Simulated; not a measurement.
Problem. Isoelectronic series with 41 electrons, each ion in its NIST ground configuration. All-electron calculation, Dirac Kohn-Sham, BLYP, spin-unpolarised, spherical densities, point nucleus; open shells are shared between the two j in proportion to 2j + 1. Program: a radial shooting solver on a logarithmic mesh with Libxc functionals. Total energies (hartree) and orbital eigenvalues (hartree) (* marks an orbital that is empty in some or all of the ions):

ion,configuration,E (hartree),5p1/2*,5s1/2*,4d5/2,4d3/2,4p3/2
Er27+,[Kr] 4d5,-12753.7286,-23.30391,-24.64324,-35.55897,-35.97688,-40.97316
Lu30+,[Kr] 4d5,-14122.5066,-27.98056,-29.47096,-42.46172,-42.99840,-48.42752
W33+,[Kr] 4d5,-15573.9768,-33.08818,-34.73391,-49.93700,-50.61553,-56.48029
Ir36+,[Kr] 4d5,-17110.9609,-38.63628,-40.44200,-57.98450,-58.83080,-65.13447
Hg39+,[Kr] 4d5,-18736.6430,-44.63583,-46.60670,-66.60426,-67.64732,-74.39361
Bi42+,[Kr] 4d5,-20454.6319,-51.09948,-53.24116,-75.79658,-77.06867,-84.26170
Ac48+,[Kr] 4d5,-24184.5763,-65.47902,-67.98190,-95.90115,-97.74219,-105.8425
U51+,[Kr] 4d5,-26206.6838,-73.43054,-76.12533,-106.8148,-109.0034,-117.5650
Am54+,[Kr] 4d5,-28341.6935,-81.91820,-84.81372,-118.3039,-120.8876,-129.9159
Cf57+,[Kr] 4d5,-30597.0485,-90.96755,-94.07377,-130.3692,-133.3998,-142.9007
Md60+,[Kr] 4d5,-32981.5974,-100.6085,-103.9368,-143.0116,-146.5457,-156.5252
Rf63+,[Kr] 4d5,-35506.0011,-110.8765,-114.4400,-156.2319,-160.3308,-170.7952
Bh66+,[Kr] 4d5,-38183.3084,-121.8140,-125.6281,-170.0305,-174.7609,-185.7165

Estimate the row of Rn45+ ([Kr] 4d5).

Solution. E (hartree) -22269.0389; 5p1/2* -58.04169; 5s1/2* -60.36047; 4d5/2 -85.56199; 4d3/2 -87.09884; 4p3/2 -94.74309.

Time and hardware: 14 timed runs behind this took 0.11 s of wall time each, on one thread (processor not recorded).
